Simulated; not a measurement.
Basis-set series for C$_{2}$H$_{5}$InO. Total charge 0; spin multiplicity 1. In: def2 effective core potential. The bonds changed during the relaxation, so this is another structure than the one it started from. Geometry: relaxed with PBE0-D4/def2-TZVP. It is one conformer, not always the lowest.

Z-matrix (Å, degrees):
```
C
C 1 1.338
H 1 1.091 2 124.0
H 1 1.094 2 122.0 3 178.2
In 2 2.287 1 120.2 3 -176.0
H 2 1.094 1 115.2 3 0.1
O 5 2.622 2 73.7 1 -66.8
H 7 0.960 5 130.3 2 122.0
H 7 0.970 5 90.1 2 8.5
```

```tsv
functional	basis	functions	energy (Eh)	HOMO (eV)	LUMO (eV)
PBE0-D4	def2-SVP	93	-344.25339	-5.28	-1.14
PBE0-D4	def2-TZVPP	213	-344.44343	-5.38	-1.24
ωB97M-V	def2-SVP	93	-344.30219	-7.29	0.41
ωB97M-V	def2-TZVPP	213	-344.50007	-7.41	0.18
```

Question: Give the rows for def2-QZVPP. (An estimate is asked.)

Answer: Computed: 
```tsv
functional	basis	functions	energy (Eh)	HOMO (eV)	LUMO (eV)
PBE0-D4	def2-QZVPP	403	-344.45345	-5.41	-1.27
ωB97M-V	def2-QZVPP	403	-344.50996	-7.44	0.09
```

Positive LUMOs are unbound and depend on the basis.

Wall times of runs on this molecule (9 atoms): PBE0-D4/def2-SVP single point, 1.4 s; PBE0-D4/def2-QZVPP single point, 11 s; wB97M-V/def2-TZVPP single point, 17 s; PBE0-D4/def2-TZVP vibrational analysis, 3 min. They ran on 2 threads of Arm Neoverse V1. The hosts were shared with other jobs. The program was a development build.
